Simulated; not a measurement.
The nickel ion Ni+, configuration [Ar] 3d8.5 4p0.5 (fractional occupations, a model configuration).

Calculated with a radial shooting solver on a logarithmic mesh with Libxc functionals: scalar-relativistic Kohn-Sham, LDA (Slater exchange, Perdew-Wang correlation), spin-polarised, spherical densities, finite nucleus; open shells are filled with parallel spins first; Fermi nuclear charge, rms radius 3.7757 fm.

Energy parts (Ry):
total: -3035.39021
kinetic: 3076.19226
electron-nucleus: -7277.00602
Hartree: 1286.70394
exchange-correlation: -121.28040

Orbitals (lengths in bohr, moments of r in powers of bohr):
| orbital | occ. | eigenvalue (Ry) | <r^4> | <r> | <1/r> |
|---|---|---|---|---|---|
| 1s up | 1 | -602.8310 | 0.00004005 | 0.05417 | 28.05 |
| 1s down | 1 | -602.8294 | 0.00004005 | 0.05417 | 28.05 |
| 2s up | 1 | -72.50764 | 0.008804 | 0.2455 | 6.056 |
| 2s down | 1 | -72.44541 | 0.008785 | 0.2454 | 6.059 |
| 2p up | 3 | -62.53336 | 0.006596 | 0.2156 | 5.952 |
| 2p down | 3 | -62.48505 | 0.006578 | 0.2155 | 5.954 |
| 3s up | 1 | -8.68390 | 0.6689 | 0.7433 | 1.913 |
| 3s down | 1 | -8.56660 | 0.6735 | 0.7443 | 1.910 |
| 3p up | 3 | -5.80524 | 0.9361 | 0.7825 | 1.766 |
| 3p down | 3 | -5.69061 | 0.9467 | 0.7842 | 1.762 |
| 3d up | 5 | -1.25443 | 5.578 | 1.018 | 1.349 |
| 3d down | 3.5 | -1.14860 | 6.117 | 1.034 | 1.336 |
| 4s up | 0 | -0.99377 | 91.82 | 2.557 | 0.5078 |
| 4s down | 0 | -0.93318 | 97.36 | 2.584 | 0.5030 |
| 4p up | 0.5 | -0.58601 | 260.9 | 3.283 | 0.3894 |
| 4p down | 0 | -0.53485 | 300.5 | 3.377 | 0.3796 |
| 4d up | 0 | -0.19760 | 3311 | 6.197 | 0.2074 |
| 4d down | 0 | -0.17840 | 4563 | 6.720 | 0.1898 |
| 5p up | 0 | -0.17814 | 9616 | 8.390 | 0.1594 |
| 5p down | 0 | -0.16912 | 11290 | 8.735 | 0.1533 |
| 4f up | 0 | -0.07192 | 81020 | 13.93 | 0.08428 |
| 4f down | 0 | -0.07033 | 92720 | 14.51 | 0.08031 |

The highest occupied level is 4p up at -7.973 eV. The configuration is held as typed, so some empty levels lie below it. The density falls to 0.001 e/bohr^3 at r = 3.73 bohr. The electron density at the nucleus is 1.966e+04 e/bohr^3 (large components only). Spin moment in Bohr magnetons: 2. Summed over all electrons, <r^2> = 24.39 bohr^2, which gives a Langevin (diamagnetic) susceptibility term of -19.3 x 10^-6 cm^3/mol. The spin density at the nucleus is -0.4382 e/bohr^3 (1s -0.0533, 2s -0.8584, 3s 0.4736).

Time and hardware: the calculation behind this took 0.17 s (wall time) on one thread (processor not recorded).
